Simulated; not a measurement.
Pulling the pair apart

The pair of Cl⁻ (SMILES [Cl-], atom 1) and CH2F2 (SMILES FCF, atoms 2–6), both closed shells, in one local arrangement (a lower one may exist), relaxed at PBE0-D4/def2-TZVPD:

```
atom    x (Å)    y (Å)    z (Å)
 Cl1   0.1719   0.0662  -2.8812
  F2  -1.1177  -0.5465   1.1117
  C3  -0.0336   0.0236   0.5020
  F4   1.0620  -0.3189   1.2465
  H5   0.0675  -0.3338  -0.5298
  H6  -0.1501   1.1094   0.5507
```

CH2F2 is shifted rigidly along the line between the mean atom positions of the two fragments (negative: closer). Counterpoise interaction energies in kJ/mol. Computed with an electronic-structure code (basis: def2-TZVPPD); correlated methods freeze the cores.

| shift (Å) | PBE-D4 | r2SCAN-D4 | PBE0-D4 |
| --- | --- | --- | --- |
| -0.24 | -47.6 | -45.8 | -48.9 |
| -0.12 | -50.8 | -49.2 | -52.1 |
| 0.00 | -51.7 | -50.3 | -53.0 |
| 0.12 | -51.1 | -49.8 | -52.3 |
| 0.29 | -48.9 | -47.6 | -49.9 |
| 0.60 | -42.9 | -41.7 | -43.7 |
| 1.19 | -31.6 | -30.7 | -32.3 |
| 2.39 | -18.1 | -17.6 | -18.6 |

Problem. What does CCSD(T) give at these shifts? (Judge from chemistry; the value comes from the calculation.)

Solution. By the calculation: -43.3, -47.5, -49.1, -49.1, -47.3, -41.9, -31.3, -18.1 kJ/mol. For zero shift, CCSD(T) at an estimated basis limit (MP2 extrapolated from triple and quadruple zeta, plus CCSD(T) − MP2 in triple zeta) gives -52.1 kJ/mol. These are counterpoise interaction energies, counted from the two frozen fragments.

The T1 diagnostic stays at or below 0.012.

For scale, one of the runs: CCSD(T)/def2-TZVPPD, 202 basis functions, launched by `dft run in.yaml --threads 4 --pin off --events-out ev --progress --plain --max-ram 9574MiB`. Hardware: 4 CPU threads of an Arm Neoverse V1, shared host. Wall time 59 s; peak host memory 2.7 GiB.
